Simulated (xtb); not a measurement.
I$_{4}$Ti, singlet, geometry from GFN2-xTB (such geometries of metal compounds can be far from the true shape).

xtb was given this input:
```
$ xtb mol.xyz --gfn 0 --alpb dmf --json

# file mol.xyz
5

Ti    -0.00000000     0.00000000    -0.00000000
I      2.09524070    -0.59546698    -1.49603154
I      0.78783176     0.44202976     2.48327520
I     -1.17364265     2.16819622    -0.95090116
I     -1.70942982    -2.01475900    -0.03634250
```

Task: What does this run give for the total energy, HOMO-LUMO gap, partial charges in atom order?

Result: 
```
Property                                                                  Value
-----------------------------  ------------------------------------------------
total energy                                                        -15.8865 Eh
HOMO-LUMO gap                                                           3.46 eV
partial charges in atom order  Ti1 0.96, I2 -0.24, I3 -0.24, I4 -0.24, I5 -0.24
```
